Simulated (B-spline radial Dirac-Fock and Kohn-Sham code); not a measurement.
## Internal conversion coefficients of Md at 20 keV

Z = 101 (mendelevium), transition energy 20 keV. Calculated with an atomic code on a B-spline grid, using a Dirac-Hartree-Slater potential of the neutral atom with a Latter tail (no hole, which puts coefficients of high multipoles low close above an edge), finite nucleus with surface currents. The K shell is not open to conversion at this energy. Subshells that would emit electrons below 1 keV are left out.

Input file task.json (cfg lists n, l and occupation; rrms is the nuclear radius in fm):

```json
{"items": [{
  "Z": 101,
  "q": 0,
  "cfg": [[1, 0, 2], [2, 0, 2], [2, 1, 6], [3, 0, 2], [3, 1, 6], [3, 2, 10], [4, 0, 2], [4, 1, 6], [4, 2, 10], [4, 3, 14], [5, 0, 2], [5, 1, 6], [5, 2, 10], [5, 3, 13], [6, 0, 2], [6, 1, 6], [7, 0, 2]],
  "A": 258,
  "rrms": 5.8921,
  "do": "conversion",
  "gamma": [20],
  "edges": {"M1": 7411.95, "M2": 7010.18, "M3": 5539.54, "M4": 4897.56, "M5": 4616.05, "N1": 1997.14, "N2": 1806.61, "N3": 1403.39, "N4": 1099.73, "N5": 1028.1, "N6": 626.54, "N7": 606.32, "O1": 463.79, "O2": 383.57, "O3": 277.52, "O4": 159.09, "O5": 143.33, "P1": 66.32}
}]}
```

Command: `python xray2_run.py task.json out`

| subshell | electron energy (keV) | E3 | E4 | E5 | M4 | M5 |
| --- | --- | --- | --- | --- | --- | --- |
| M1 | 12.59 | 10300 | 241000 | 4.85e+06 | 6.71e+07 | 1.62e+09 |
| M2 | 12.99 | 1.13e+06 | 5.56e+07 | 1.70e+09 | 1.42e+06 | 3.11e+07 |
| M3 | 14.46 | 888000 | 3.92e+07 | 1.08e+09 | 2.55e+09 | 1.63e+11 |
| M4 | 15.10 | 183000 | 1.59e+08 | 2.49e+10 | 2.15e+07 | 1.42e+09 |
| M5 | 15.38 | 347000 | 1.86e+08 | 2.48e+10 | 9.35e+08 | 2.42e+11 |
| N1 | 18.00 | 4770 | 186000 | 6.51e+06 | 3.24e+07 | 1.16e+09 |
| N2 | 18.19 | 373000 | 2.45e+07 | 1.10e+09 | 912000 | 3.07e+07 |
| N3 | 18.60 | 277000 | 1.49e+07 | 5.36e+08 | 8.73e+08 | 6.96e+10 |
| N4 | 18.90 | 60600 | 5.70e+07 | 1.05e+10 | 9.07e+06 | 7.44e+08 |
| N5 | 18.97 | 116000 | 6.61e+07 | 1.02e+10 | 3.29e+08 | 9.45e+10 |
| N6 | 19.37 | 261 | 244000 | 6.69e+08 | 725000 | 1.93e+08 |
| N7 | 19.39 | 122 | 759000 | 9.63e+08 | 772000 | 2.60e+09 |
| total |  | 3.64e+06 | 6.47e+08 | 8.24e+10 | 5.18e+09 | 6.24e+11 |

Question: For a pure E5 transition, what fraction of decays emits a photon?

Answer: 1/(1 + α) = 1.21e-11 with the total α = 8.24e+10; the total includes the outer subshells that are not listed.
